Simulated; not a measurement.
Reactions of germane.

Calculated with an electronic-structure code (gas phase, PBE0-D4/def2-TZVP geometries, no zero-point term in ΔE). CCSD(T)/CBS is the MP2 limit (def2-TZVPP, def2-QZVPP) plus CCSD(T) − MP2 in def2-TZVPP, frozen cores. This one scheme is used for every species, atoms too. Double bonds are as drawn, so ΔE can hold a change between cis and trans. DFT in def2-TZVPP. B3LYP here is the variant with VWN-RPA as its local correlation; programs differ in this. No spin–orbit coupling; open shells (•) take unrestricted orbitals. Spin–orbit coupling would lower the free atoms: clearly for Ge. For Br, Ga, Ge outer-core shells are correlated without core-valence functions, so the limit isn't a true one: a few kJ/mol of doubt a bond, and 10 to 20 or more in all where bonds break to atoms. Scalar relativity is left out up to krypton. Each species was taken in one conformer, which may not be the lowest. Close contacts that the SMILES don't draw, and that count in the energies: Cl···B 2.18 Å in `B[SiH](N)Cl`.

| reaction | B3LYP-D4 (kJ/mol) | MP2/CBS(def2) (kJ/mol) | r2SCAN-D4 (kJ/mol) | HF/CBS(def2) (kJ/mol) | CCSD(T)/CBS(def2) (kJ/mol) |
| --- | --- | --- | --- | --- | --- |
| GeH₄ + `[F][Ga]([SH])[Cl]` → `[F][Ga]([Cl])[GeH3]` + H₂S | 32 | 39 | 38 | 46 | 35 |
| GeH₄ → `[GeH3]`• + H• | 373 | 372 | 364 | 289 | 383 |
| GeH₄ + `BN(C)CN` → `B[N](C)[GeH3]` + CH₃NH₂ | -36 | -46 | -31 | -46 | -41 |
| GeH₄ + `B[SiH](N)Cl` → `N[SiH](Cl)[GeH3]` + BH₃ | -34 | -38 | -20 | -70 | -37 |
| GeH₄ → `[GeH2]` + H₂ | 175 | 199 | 202 | 183 | 189 |
| GeH₄ + `CCBS[SiH3]` → `CC[BH][GeH3]` + `[SiH3]S` | 101 | 105 | 104 | 101 | 99 |
| GeH₄ → Ge• + 4 H• | 1238 | 1211 | 1239 | 942 | 1251 |
| GeH₄ + `CC/C=C\Br` → `[GeH3]/[CH]=C\Br` + `CC` | -15 | -21 | -15 | -11 | -18 |
| GeH₄ + `[SiH3]`• → `[GeH3]`• + SiH₄ | -27 | -24 | -21 | -30 | -24 |

Largest T1 diagnostic: 0.015, for `[SiH3]`•.

Wall times of runs on species here (2 to 14 atoms): PBE0-D4/def2-TZVPP single point (21 runs), 0.05 to 4.9 s each on 2 to 4 threads; r2SCAN-D4/def2-TZVPP single point (21 runs), 0.2 to 8 s each on 2 to 4 threads; CCSD(T)/def2-QZVPP single point (10 runs), 0.15 s to 4.8 min each on 2 threads, plus one NVIDIA H100 GPU for one of the runs; MP2/def2-QZVPP single point (11 runs), 4 to 36 s each on 2 to 4 threads, plus one NVIDIA H100 GPU for one of the runs. They ran on various AMD EPYC, Arm Neoverse and Intel Xeon processors (where recorded). Some hosts and some GPUs were shared, and the program was a development build.
